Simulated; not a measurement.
Reaction (redistribution): `CC[SiH](O)[SiH3]` + `[SiH3][NH][AlH][Cl]` → `O[SiH]([SiH3])[AlH][Cl]` + `CCN[SiH3]`

Gas-phase electronic energies from the program, PBE0-D4/def2-TZVP geometries. CCSD(T)/CBS adds triple-zeta CCSD(T) − MP2 to the extrapolated MP2 energy (def2 sets, frozen cores). DFT in def2-TZVPP. Each species was taken in one conformer, which may not be the lowest.

```json
{"level": "PBE-D4", "ΔE (kJ/mol)": "149.5", "difference from CCSD(T)/CBS": "-25.4"}
{"level": "r2SCAN-D4", "ΔE (kJ/mol)": "170.7", "difference from CCSD(T)/CBS": "-4.2"}
{"level": "PBE0-D4", "ΔE (kJ/mol)": "156.4", "difference from CCSD(T)/CBS": "-18.5"}
{"level": "ωB97X-V", "ΔE (kJ/mol)": "167.6", "difference from CCSD(T)/CBS": "-7.3"}
{"level": "ωB97M-V", "ΔE (kJ/mol)": "177.2", "difference from CCSD(T)/CBS": "2.3"}
{"level": "PBE", "ΔE (kJ/mol)": "147.5", "difference from CCSD(T)/CBS": "-27.4"}
{"level": "CCSD/def2-TZVPP", "ΔE (kJ/mol)": "175.8", "difference from CCSD(T)/CBS": "0.9"}
{"level": "HF/def2-QZVPP", "ΔE (kJ/mol)": "176.6", "difference from CCSD(T)/CBS": "1.7"}
{"level": "MP2/def2-QZVPP", "ΔE (kJ/mol)": "187.0", "difference from CCSD(T)/CBS": "12.1"}
{"level": "MP2/CBS(def2)", "ΔE (kJ/mol)": "186.6", "difference from CCSD(T)/CBS": "11.7"}
{"level": "CCSD(T)/CBS", "ΔE (kJ/mol)": "174.9", "difference from CCSD(T)/CBS": "0"}
```

Largest T1 diagnostic among the species: 0.012.

From PBE to PBE0 (25 % exact exchange), in def2-TZVPP and without D4, ΔE moves by +7.3 kJ/mol. The D4 term adds +3.1 kJ/mol with B3LYP and +1.6 kJ/mol with PBE0; it sums over pairs of atoms, weighted by their polarisabilities, and B3LYP, whose exchange is more repulsive, gets the larger term.

B3LYP here is the variant with VWN-RPA as its local correlation; programs differ in this.

CCSD(T)/CBS has its own doubt, a few kJ/mol and more with outer-core shells, so smaller differences from it don't rank the levels.

Wall times of runs on species here (9 to 15 atoms): PBE-D4/def2-TZVPP single point (4 runs), 4.1 to 9.5 s each on 2 to 4 threads, plus one NVIDIA H100 GPU for one of the runs; PBE0-D4/def2-TZVP vibrational analysis (3 runs), 3.2 to 5.3 min each on 2 to 4 threads. They ran on various AMD EPYC and Arm Neoverse processors. The hosts and some GPUs were shared, so the times are rough. The program was a development build.
